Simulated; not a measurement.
All-electron atom: the argon ion Ar4+ in [Ne] 3s2 3p1.75 3d0.25 (fractional occupations, a model configuration).

Method: scalar-relativistic Kohn-Sham, PBE, spin-polarised, spherical densities, finite nucleus; open shells are filled with parallel spins first; Fermi nuclear charge, rms radius 3.4274 fm; computed with a radial shooting solver on a logarithmic mesh with Libxc functionals.

Energy parts (hartree):
| part | energy |
|---|---|
| total | -523.75312 |
| kinetic | 526.64084 |
| electron-nucleus | -1215.70763 |
| Hartree | 194.21209 |
| exchange-correlation | -28.89842 |

Orbitals (lengths in bohr, moments of r in powers of bohr; r(max) is where P^2 peaks):
orbital  occ.  eigenvalue (hartree)   r(max)     <r^2>
1s up       1             -117.3131  0.05606  0.009886
1s down     1             -117.2953  0.05606  0.009884
2s up       1             -13.43366   0.3379    0.2021
2s down     1             -13.41397   0.3381    0.2018
2p up       3             -10.98464   0.2799    0.1744
2p down     3             -10.95874   0.2802    0.1741
3s up       1              -3.06072    1.114     1.783
3s down     1              -2.92725    1.111     1.802
3p up    1.75              -2.46604    1.166     2.039
3p down     0              -2.33689    1.165     2.083
3d up    0.25              -1.60906    1.212     2.591
3d down     0              -1.49564    1.214     2.716
4s up       0              -1.16611    2.678     8.815
4p up       0              -0.98612    2.920     10.51

The highest occupied level is 3d up at -43.785 eV. The configuration is held as typed, so some empty levels lie below it. Spin moment in Bohr magnetons: 2. The spin density at the nucleus is -0.4065 e/bohr^3 (1s -0.3895, 2s 0.0625, 3s -0.0794).

The run behind this took 0.15 s of wall time on one thread (processor not recorded).
